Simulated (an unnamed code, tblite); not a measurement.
Forces on (MeBe-mu-F)2 (C2H6Be2F2) at its r2SCAN-D4/def2-SVP geometry. Charge 0, multiplicity 1.

The xTB rows come from tblite.

GFN1-xTB (tblite), largest force 2.17 eV/Å:

```xyz
12
positions Å, forces eV/Å
Be    0.651   -0.934    0.101   -1.227    1.768   -0.246
C     1.605   -2.301    0.302    0.605   -0.854    0.171
F    -0.711   -0.581   -0.651    0.320    0.260    0.284
Be   -0.647    0.931   -0.145    1.236   -1.765    0.220
C    -1.606    2.300   -0.304   -0.611    0.865   -0.057
F     0.718    0.580    0.604   -0.326   -0.263   -0.282
H     1.365   -3.105   -0.415    0.291    0.208    0.405
H     1.487   -2.739    1.311    0.188    0.021   -0.499
H     2.683   -2.083    0.196   -0.420   -0.331    0.061
H    -2.250    2.454    0.582    0.189    0.112   -0.486
H    -1.011    3.225   -0.407   -0.464   -0.275    0.003
H    -2.285    2.252   -1.174    0.216    0.254    0.425
```

GFN2-xTB (tblite), largest force 1.61 eV/Å:

```
Be -0.910 1.311 -0.182
C 0.408 -0.583 0.088
F 0.347 0.281 0.308
Be 0.916 -1.309 0.165
C -0.408 0.585 -0.066
F -0.351 -0.284 -0.304
H 0.331 0.237 0.478
H 0.232 0.016 -0.558
H -0.475 -0.383 0.093
H 0.208 0.146 -0.548
H -0.537 -0.308 0.025
H 0.239 0.290 0.501
```

r2SCAN-D4/def2-TZVP (unnamed code), largest force 0.71 eV/Å:

```
Be -0.398 0.582 -0.063
C 0.214 -0.305 0.045
F 0.140 0.111 0.119
Be 0.402 -0.576 0.092
C -0.213 0.307 -0.036
F -0.142 -0.113 -0.126
H 0.072 0.218 0.198
H 0.021 0.123 -0.273
H -0.295 -0.059 0.021
H 0.176 -0.053 -0.237
H -0.163 -0.254 0.021
H 0.187 0.019 0.238
```

Wall-clock times with 12 atoms in the input: r2SCAN-D4/def2-TZVP single point in the unnamed code, 3.7 s on 4 threads, on Arm Neoverse V1. The hosts were shared with other jobs. The unnamed code was a development build.
